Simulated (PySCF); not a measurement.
Species: C₅H₄OS.
Numbering: `[O:1]=[CH:2][c:3]1[cH:4][cH:5][s:6][cH:7]1` (hydrogens: H8 on C2; H9 on C4; H10 on C5; H11 on C7)

Method used: PySCF 2.14.0, PBE0-D3(BJ)/def2-SVP geometry optimisation, gas phase.

(1) List the bond lengths, angles and torsions at this level.

Results:

(1) 
```tsv
bond	length (Å)
O1=C2	1.206
C2–C3	1.469
C3–C4	1.429
C4–C5	1.365
C5–S6	1.725
S6–C7	1.706
C3–C7	1.379
C2–H8	1.120
C4–H9	1.090
C5–H10	1.089
C7–H11	1.090
```

A selection of angles:
```tsv
angle	degrees
O1–C2–C3	124.1
O1–C2–H8	121.2
C3–C2–H8	114.7
C2–C3–C4	124.0
C2–C3–C7	123.6
C4–C3–C7	112.4
C3–C4–C5	112.2
C3–C4–H9	122.8
C5–C4–H9	125.0
C4–C5–S6	111.7
C4–C5–H10	128.4
S6–C5–H10	119.9
C5–S6–C7	92.1
S6–C7–H11	120.9
C3–C7–S6	111.6
C3–C7–H11	127.5
```

Torsions: O1–C2–C3–C4 0° (synperiplanar).

The 7 heavy atoms lie in one plane (0.002 Å rms). Of the pairs four or more bonds apart, O1···H9 is among the closest relative to their van der Waals radii: 2.78 Å, 102 % of the sum of Bondi's values. The C–C distances run from 1.365 Å (C4–C5, aromatic) to 1.469 Å (C2–C3, drawn single), a spread of 0.104 Å. S6 (thiophene-type sulfur) is bent (angle 92.1°). The 5-membered ring C3–C4–C5–S6–C7 has internal angles of 92.1° to 112.4°; it is planar, 0.00 Å rms from its mean plane, widest ring torsion 0°.

Point group: Cs (tolerance 0.08 Å). Stationary, but not proved a minimum. One conformer, not necessarily the lowest.

Rough CPU time on one thread of a shared machine: about 50 s. That covers the optimisation of the geometry.

The PBE0-D3(BJ)/def2-SVP geometry optimisation behind this (11 atoms in its input) took 52 s on one thread (processor not recorded).
